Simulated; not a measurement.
Cl4SW, triplet (typed; the unrestricted solution is spin-contaminated), geometry from GFN2-xTB (such geometries of metal compounds can be far from the true shape) (the multiplicity is a formal guess) (core potentials on W). Base run: HF/def2-SV(P).

Geometry (Å):
```xyz
6

W      0.0004    -0.0002     0.0004
S      1.5977    -0.6890     1.6946
Cl    -1.5201     0.6555    -1.6122
Cl     0.3350     2.1211     0.5572
Cl     1.2584    -0.9487    -1.5615
Cl    -1.5787    -1.1788     1.0199
```
Charge 0, spin multiplicity 3.
Orbitals are unrestricted.
All else is at the program's defaults.
Base energy -2301.29860 Eh.

Each row names what was changed in the base input (with any setting that the change needs).

```csv
change,ΔE vs base (eV),<S^2>
base,0.00,2.855
charge = 1; multiplicity = 2,8.47,2.496
charge = 1; multiplicity = 2; reference = restricted open-shell,10.04,0.750
reference = restricted open-shell,0.26,2.000
charge = -1; multiplicity = 2; reference = restricted open-shell,…,0.750
charge = 0; multiplicity = 5,-0.19,6.034
charge = 1; multiplicity = 4,…,…
charge = 2; multiplicity = 3; reference = restricted open-shell,…,2.000
charge = 0; multiplicity = 1,1.54,0.000
charge = 2; multiplicity = 3,23.13,2.913
charge = 1; multiplicity = 4; reference = restricted open-shell,…,3.750
charge = 0; multiplicity = 7,3.26,12.040
charge = -1; multiplicity = 2,-4.00,1.690
```

What belongs in the gaps?


- charge = -1; multiplicity = 2; reference = restricted open-shell, ΔE vs base (eV): -2.51
- charge = 1; multiplicity = 4, ΔE vs base (eV): 8.83
- charge = 1; multiplicity = 4, <S^2>: 3.783
- charge = 2; multiplicity = 3; reference = restricted open-shell, ΔE vs base (eV): 23.93
- charge = 1; multiplicity = 4; reference = restricted open-shell, ΔE vs base (eV): 9.03

All states are at the same geometry, so the differences are vertical. Another spin state of an ion may lie lower. Anions depend strongly on diffuse functions, and one that lies above the neutral species isn't bound at this level. A row whose <S^2> is well above S(S+1) is a mixture of spin states.
